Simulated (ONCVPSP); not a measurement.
**Ra: one change to an ONCV potential, before and after**

```json
{
 "Element": "Ra (Z = 88)",
 "Generator": "ONCVPSP 4.0.1",
 "Type": "optimised norm-conserving Vanderbilt (ONCV)",
 "Functional": "Wu-Cohen",
 "Relativity": "non-relativistic",
 "Frozen core": "[Xe] 4f14 5d10",
 "Valence charge": "10",
 "Reference configuration": "6s2 6p6 7s2",
 "Partial waves": "6s+7s: rc 3.20 bohr, ncon 3, nbas 6, qcut 4 1/bohr, 2 projectors; 6p: rc 2.80 bohr, ncon 4, nbas 9, qcut 4.1 1/bohr, 2 projectors, debl 1 Ha; d scattering state at 0.26 Ha: rc 3.15 bohr, ncon 3, nbas 7, qcut 2.9 1/bohr, 2 projectors, debl 1.4 Ha",
 "Local potential": "polynomial inside 2.10 bohr (lpopt 5, dvloc0 0 Ha)",
 "Core correction": "none"
}
```

In the d channel the program set the typed energies aside and used 0.050, 1.450 Ha.

Change: p: nproj 1.

Cutoffs: the cutoffs (Ha) at which the residual kinetic energy of the hardest occupied pseudo-wave falls to 1 and 0.1 mHa per electron; they do not see the model core or the augmentation charge, which bear on the density cutoff. Errors are all-electron minus pseudo energies relative to the spin-unpolarised reference configuration.

Question: Predict the effect on cutoff, ghosts and configuration errors.

Answer: The potential gets neither clearly harder nor softer (5.3 Ha and 7.2 Ha → 5.3 Ha and 7.2 Ha); of the 4 tests that both files solve, the error grows in 0 and shrinks in 1 by more than 15 % and 0.3 meV (median size 0.4 → 0.1 meV); the range in which the p phases agree narrows (upper end 2.9 → 0.1); neither file shows a bound ghost.

```csv
quantity,base,changed
"cutoff, loose",5.3 Ha,5.3 Ha
"cutoff, tight",7.2 Ha,7.2 Ha
bound ghosts,none,none
GHOST(+) flags under 300 eV,s at 25.0 eV,s at 25.0 eV
"error for 6s2 6p6 7s1, meV [ΔE 4.94 eV]",-0.1,-0.1
"error for 6s2 6p6 7s0, meV [ΔE 13.95 eV]",-1.0,-0.2
"error for 6s2 6p6 7s1.5, meV [ΔE 1.98 eV]",0.0,0.0
"error for 6s2 6p6 6d0.5 7s1.5, meV [ΔE 0.24 eV]",-0.8,-0.7
s: phases at 3.25 bohr within 0.05 rad from the reference energy up to (Ha; the scan ends near 5),0.9,0.9
p: phases at 2.85 bohr within 0.05 rad from the reference energy up to (Ha; the scan ends near 5),2.9,0.1
d: phases at 3.19 bohr within 0.05 rad from the reference energy up to (Ha; the scan ends near 5),3.6,3.6
```

Run times: of two timed runs behind this, the shorter needed 3.8 s of wall time and the longer 4.1 s, on one thread (processor not recorded).
